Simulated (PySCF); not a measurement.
Lowest empty level (eV) of eight silicon and germanium compounds: PBE beside CAM-B3LYP, computed with PySCF for isolated molecules in the bases named; differences from unrounded values. The eight are the first of their class met in an unordered collection, after screening for sound electronic states; none was chosen by its value. Each molecule has one DFT geometry for both levels.

| molecule | basis | CAM-B3LYP |
|---|---|---|
| H11NSi4, SMILES [SiH3]N[SiH2][SiH2][SiH3] | def2-TZVP | 0.48 |
| GeCl4, SMILES [Cl][Ge]([Cl])([Cl])[Cl] | def2-TZVP | -1.19 |
| C₂H₈FNSi₂, SMILES C=C[Si@H](N)[SiH2]F | def2-TZVP | 0.37 |
| ClGe2H5, SMILES [Cl][GeH2][GeH3] | def2-TZVPD | 0.12 |
| C2H4F2Si, SMILES [SiH3]/C(=C\F)F | def2-TZVP | 0.65 |
| Ge(Cl)(Me)(OH)2 (CH5ClGeO2), SMILES [CH3][Ge]([OH])([OH])[Cl] | def2-TZVP | 0.83 |
| C2H13NSi3, SMILES [SiH2](N[SiH](C)C)[SiH3] | def2-TZVP | 0.91 |
| C3H7FSi, SMILES [C@H]1([SiH3])C[C@@H]1F | def2-TZVP | 1.58 |

Estimate the PBE values and say how PBE differs from CAM-B3LYP over the set. (Estimate from the structure and the level; the computed values follow.)


| molecule | PBE | difference |
|---|---|---|
| H11NSi4, SMILES [SiH3]N[SiH2][SiH2][SiH3] | -1.39 | -1.87 |
| GeCl4, SMILES [Cl][Ge]([Cl])([Cl])[Cl] | -3.21 | -2.01 |
| C₂H₈FNSi₂, SMILES C=C[Si@H](N)[SiH2]F | -1.68 | -2.05 |
| ClGe2H5, SMILES [Cl][GeH2][GeH3] | -1.64 | -1.76 |
| C2H4F2Si, SMILES [SiH3]/C(=C\F)F | -1.42 | -2.07 |
| Ge(Cl)(Me)(OH)2 (CH5ClGeO2), SMILES [CH3][Ge]([OH])([OH])[Cl] | -1.07 | -1.91 |
| C2H13NSi3, SMILES [SiH2](N[SiH](C)C)[SiH3] | -0.95 | -1.86 |
| C3H7FSi, SMILES [C@H]1([SiH3])C[C@@H]1F | -0.14 | -1.72 |
PBE lies below CAM-B3LYP in 8 and above it in 0 of the eight; the mean signed difference is -1.91 and the largest -2.07 eV.
